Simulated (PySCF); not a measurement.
Several molecules and their computed UV-vis stick spectra, shuffled. Computed with TDDFT B3LYP/def2-SVPD, vertical, gas phase, core orbitals frozen in the response in PySCF. Geometries: PBE0-D3(BJ)/def2-SVP; one conformer of each isolated species. Triplets are in the Tamm–Dancoff approximation.

A. `C=C[Si@@H](C#CCF)OC`
B. `FC(F)(F)[SiH2][SiH2]C1CC1`
C. `C#C[C@@H]1COC[C@@H](F)[SiH2]1`
D. `C1=C[SiH2]C=C1`
E. `C[SiH](C)c1occc1F`

Lowest singlet levels (six at most, fewer where fewer were computed) with oscillator strengths:

1. 5.69 eV (f 0.309); 6.05 eV (f 0.004); 6.26 eV (f 0.003); 6.42 eV (f 0.026); 6.76 eV (f 0.030); 7.06 eV (f 0.005); T1 3.84 eV
2. 6.55 eV (f 0.032); 7.06 eV (f 0.014); 7.12 eV (f 0.014); 7.27 eV (f 0.007); 7.47 eV (f 0.180); 7.66 eV (f 0.010); T1 5.89 eV
3. 6.14 eV (f 0.007); 6.46 eV (f 0.008); 6.54 eV (f 0.007); 6.59 eV (f 0.020); 6.73 eV (f 0.006); 6.86 eV (f 0.014); T1 5.26 eV
4. 5.31 eV (f 0.001); 5.75 eV (f 0.041); 5.89 eV (f 0.012); 6.23 eV (f 0.008); 6.38 eV (f 0.032); 6.44 eV (f 0.101); T1 4.26 eV
5. 4.34 eV (f 0.056); 5.60 eV (f 0.000); 5.91 eV (f 0.005); 6.18 eV (f 0.000); 6.21 eV (f 0.052); 6.22 eV (f 0.009); T1 2.68 eV

**Question.** Which spectrum belongs to which structure?

**Answer.** 1 = E, 2 = B, 3 = C, 4 = A, 5 = D.
- A: S1 at 5.31 eV, HOMO→LUMO (77%); Löwdin shares by element: HOMO carbon 71% or more, oxygen 6% (atoms not listed hold the other 23%); LUMO carbon 66% or more (atoms not listed hold the other 34%); HOMO -7.80 and LUMO -1.25 eV.
- B: S1 at 6.55 eV, HOMO→LUMO (96%); Löwdin shares by element: HOMO silicon 42%, carbon 29% or more (atoms not listed hold the other 29%); LUMO silicon 51%, hydrogen 14% or more (atoms not listed hold the other 35%); HOMO -7.94 and LUMO -0.52 eV.
- C: S1 at 6.14 eV, HOMO→LUMO (35%), HOMO→LUMO+2 (33%), HOMO→LUMO+3 (9%); Löwdin shares by element: HOMO carbon 66% or more, oxygen 9% (atoms not listed hold the other 25%); LUMO carbon 25% or more, silicon 17% (atoms not listed hold the other 58%); HOMO -7.20 and LUMO 0.10 eV.
- D: S1 at 4.34 eV, HOMO→LUMO (97%); Löwdin shares by element: HOMO carbon 88%; LUMO carbon 76% (atoms not listed hold the other 24%); HOMO -6.62 and LUMO -1.78 eV; point group C2v, 2 of its 6 listed states under f = 0.0005.
- E: S1 at 5.69 eV, HOMO→LUMO (94%); Löwdin shares by element: HOMO carbon 76% or more (atoms not listed hold the other 24%); LUMO carbon 49% or more, oxygen 16% (atoms not listed hold the other 35%); HOMO -6.53 and LUMO -0.54 eV.

Time and hardware: 5 timed runs behind this (TDDFT B3LYP/def2-SVPD; inputs of 11 to 18 atoms) needed 61 s to 13 min of wall time each (median 4.6 min), on one thread of various AMD EPYC and Arm Neoverse processors (where recorded). Some hosts were shared with other jobs, which can slow a run.
